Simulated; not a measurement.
Reaction (redistribution): `C[O][In]([F])[SH]` + `COB(O)S` → `[OH][In]([F])[SH]` + `COB(S)OC`

Gas-phase electronic energies from the program, PBE0-D4/def2-TZVP geometries. CCSD(T)/CBS is the MP2 limit (def2-TZVPP, def2-QZVPP) plus CCSD(T) − MP2 in def2-TZVPP, frozen cores. This one scheme is used for every species. Functionals use def2-TZVPP. Elements past krypton have def2 core potentials. For In outer-core shells are correlated without core-valence functions, which leaves a few kJ/mol of doubt a bond. Each species was taken in one conformer, which may not be the lowest.

```json
{"species": "`C[O][In]([F])[SH]`", "ωB97X-V energy (Eh)": "-803.92750"}
{"species": "`COB(O)S`", "ωB97X-V energy (Eh)": "-614.70730"}
{"species": "`[OH][In]([F])[SH]`", "ωB97X-V energy (Eh)": "-764.63267"}
{"species": "`COB(S)OC`", "ωB97X-V energy (Eh)": "-654.00636"}
```

Task: Work out ΔE.

Result: ΔE = (-764.63267) + (-654.00636) − (-803.92750) − (-614.70730) = -0.00423 Eh = -0.12 eV. CCSD(T)/CBS gives -0.11 eV.

Largest T1 diagnostic among the species: 0.016.

Wall-clock time of a run on species here: PBE0-D4/def2-TZVP vibrational analysis, 2 min. It ran on 4 threads of Intel Xeon at 2.8 GHz. Shared host; development build.
